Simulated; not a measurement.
`[OH][Zn][SiH3]` + `O[SiH3]` → `[OH][Zn][O][SiH3]` + SiH₄ at 500 K and 1 bar (cleavage of the Zn–Si bond).

Gas-phase electronic energies from the program, PBE0-D4/def2-TZVP geometries. CBS: MP2 limit from def2 TZ/QZ plus the TZ coupled-cluster correction, frozen cores. This one scheme is used for every species. Scalar relativity is left out up to krypton. Each species was taken in one conformer, which may not be the lowest.

| species | CCSD(T)/CBS energy (Eh) | H − E (kJ/mol) | S (J/(mol·K)) |
| --- | --- | --- | --- |
| `[OH][Zn][SiH3]` | -2145.05450 | 136.2 | 389.4 |
| `O[SiH3]` | -366.69042 | 127.5 | 292.9 |
| `[OH][Zn][O][SiH3]` | -2220.29116 | 154.5 | 429.8 |
| SiH₄ | -291.46306 | 102.4 | 230.9 |

H − E and S are ideal-gas, rigid-rotor, harmonic terms from PBE0-D4/def2-TZVP, for one conformer and one mirror image of each species. 1 Eh = 2625.50 kJ/mol, R = 8.31446 J/(mol·K).

Q: By hand: ΔE, ΔH, ΔS and ΔG.

A: ΔE = (-2220.29116) + (-291.46306) − (-2145.05450) − (-366.69042) = -0.00930 Eh = -24.4 kJ/mol. Δ(H − E) = 154.5 + 102.4 − 136.2 − 127.5 = -6.8, so ΔH = -31.2 kJ/mol. ΔS = 429.8 + 230.9 − 389.4 − 292.9 = -21.6 J/(mol·K). ΔG = -31.2 − 500 × (-21.6)/1000 = -20.4 kJ/mol.

Q: By hand: the equilibrium constant, and the temperature at which ΔG would vanish if ΔH and ΔS stayed fixed.

A: log₁₀ K = −ΔG/(RT ln 10) = 2.1. ΔG = 0 at ΔH/ΔS = 1444 K.

TΔS isn't small against ΔH here. A doubt of 5 kJ/mol in ΔE shifts log₁₀ K by 0.5 here. Other conformers and mirror images would add mixing entropy, several J/(mol·K) or more a flexible species. Modes under 60 cm⁻¹, often nearly free rotors, make the harmonic entropy too high. These are equilibria of isolated gas molecules and say nothing of rates. Largest T1 diagnostic: 0.016 (customary marks: 0.02 for closed shells, 0.045 for open ones).

Wall-clock times of runs on species here (5 to 8 atoms): PBE0-D4/def2-TZVP relaxation (4 runs), 2 to 67 s each; PBE0-D4/def2-TZVP vibrational analysis (4 runs), 9 s to 2.5 min each. They ran on 2 to 4 threads of AMD EPYC 7R43 or Arm Neoverse V2 (where recorded). Some hosts were shared with other jobs. The program was a development build.
